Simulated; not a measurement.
The numbers below are computed, except where a source is named.
Si I, configuration [Ne] 3s2 3p2.

Level of theory: scalar-relativistic Kohn-Sham, r2SCAN, spin-polarised, spherical densities, finite nucleus; open shells are filled with parallel spins first; meta-GGA in the generalised Kohn-Sham scheme; Fermi nuclear charge, rms radius 3.1224 fm (a radial shooting solver on a logarithmic mesh with Libxc functionals).

Energy parts (eV):
total: -7890.772
kinetic: 7910.701
electron-nucleus: -18835.829
Hartree: 3600.753
exchange-correlation: -566.397

Orbitals (lengths in bohr, moments of r in powers of bohr; <r^-3> diverges for s and p1/2):
| orbital | occ. | eigenvalue (eV) | <r^-3> | <r^4> |
|---|---|---|---|---|
| 1s up | 1 | -1797.074 | - | 0.0007232 |
| 1s down | 1 | -1796.872 | - | 0.0007229 |
| 2s up | 1 | -143.3229 | - | 0.2703 |
| 2s down | 1 | -143.1843 | - | 0.2695 |
| 2p up | 3 | -97.5395 | 48.34 | 0.2956 |
| 2p down | 3 | -97.2849 | 48.26 | 0.2929 |
| 3s up | 1 | -11.9627 | - | 52.64 |
| 3s down | 1 | -9.7473 | - | 53.10 |
| 3p up | 2 | -4.8362 | 2.363 | 144.3 |
| 3p down | 0 | -2.6575 | 2.409 | 143.1 |

The highest occupied level is 3p up at -4.836 eV. The spin density at the nucleus is -0.1389 e/bohr^3 (1s -0.1333, 2s 0.1517, 3s -0.1573). For comparison, the ionisation energy in NIST's Atomic Spectra Database is 8.152 eV (measured). In exact Kohn-Sham theory the highest level is minus the ionisation energy, but local and semilocal functionals leave it too shallow, through self-interaction and a potential that decays too fast; potentials with the right tail come closer. The density falls to 0.001 e/bohr^3 at r = 4.42 bohr. Summed over all electrons, <r^2> = 31.72 bohr^2, which gives a Langevin (diamagnetic) susceptibility term of -25.1 x 10^-6 cm^3/mol. Spin moment in Bohr magnetons: 2. The electron density at the nucleus is 1910 e/bohr^3 (large components only).

Cost: the run behind this needed 0.23 s (wall time) on one thread (processor not recorded).
